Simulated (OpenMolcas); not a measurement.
## Rn4+: effect of the active space

```yaml
Program: OpenMolcas 26.06
Method: SS-CASPT2 or its RAS form, IPEA 0.25 Eh, imaginary shift 0.1 Eh
Basis: ANO-RCC-VQZP
Scalar_Hamiltonian: DKH2, point nucleus
Spin-orbit_coupling: state interaction with AMFI integrals over the reference wave functions, term energies averaged over their components
```

A. 2 electrons in 3 orbitals (6p); 2S+1 = 3 even, 3 roots; 2S+1 = 1 even, 6 roots; closed shells correlated: 5d 6s; CASPT2 step about 7 core-seconds
B. 4 electrons in 4 orbitals (6s 6p); 2S+1 = 3 even, 6 roots; 2S+1 = 1 even, 11 roots; 2S+1 = 5 odd, 1 root; 2S+1 = 3 odd, 9 roots; 2S+1 = 1 odd, 8 roots; closed shells correlated: 5d; CASPT2 step about 30 core-seconds
C. 2 electrons in 9 orbitals (RAS2 6p; RAS3 6d 7s, at most 1 electron); 2S+1 = 3 even, 3 roots; 2S+1 = 1 even, 6 roots; 2S+1 = 3 odd, 18 roots; 2S+1 = 1 odd, 18 roots; closed shells correlated: 5d 6s; CASPT2 step roughly 50 core-seconds
D. 4 electrons in 9 orbitals (RAS2 6s 6p; RAS3 6d, at most 2 electrons); 2S+1 = 3 even, 6 roots; 2S+1 = 1 even, 11 roots; 2S+1 = 5 odd, 1 root; 2S+1 = 3 odd, 8 roots; 2S+1 = 1 odd, 8 roots; closed shells correlated: 5d; CASPT2 step of the order of 40 core-seconds

Energies in cm-1 above 6s2 6p2 3P0.

| Level | A | B | C | D |
| --- | --- | --- | --- | --- |
| 6s2 6p2 3P0 | 0.0 | 0.0 | 0.0 | 0.0 |
| 6s2 6p2 3P1 | 29210 | 28870 | 28590 | 28550 |
| 6s2 6p2 1D2 [54 %] | 34750 | 34250 | 34210 | 34220 |
| 6s2 6p2 3P2 [54 %] | 68620 | 67740 | 68070 | 67460 |
| 6s2 6p2 1S0 | 83190 | 83460 | 85030 | 82670 |

Among A to D the level of the table that moves most is 6s2 6p2 1S0, by 2400 cm-1 (lowest in D, highest in C). Moves below CASPT2's spread within the term are not significant.

CASPT2 does not keep the components of a term degenerate, so their means are used; among the terms shown or strongly mixed into the levels shown the widest spread is 210 cm-1 (6s2 6p2 1D, B). Over all roots computed the reference weight is 0.81 to 0.94 in B; the roots of lowest weight are the least certain, and an intruder state may touch them. Spin-orbit splittings of 6p shells tend to come out small when the coupling is added on scalar orbitals. With the s shell closed, the reference lacks s² → p² mixing (holds for A; C). The run also gave levels led by 6s 6p2 6d, 6s2 6p 6d, which use shells meant for correlation; these and all levels above them are left out (holds for D). Levels of configurations outside the active space are missing. The table leaves out levels that lie high or whose names do not pair safely across all columns.

A share in square brackets marks a mixed level and gives the weight of the term that names it, the lowest over the columns.
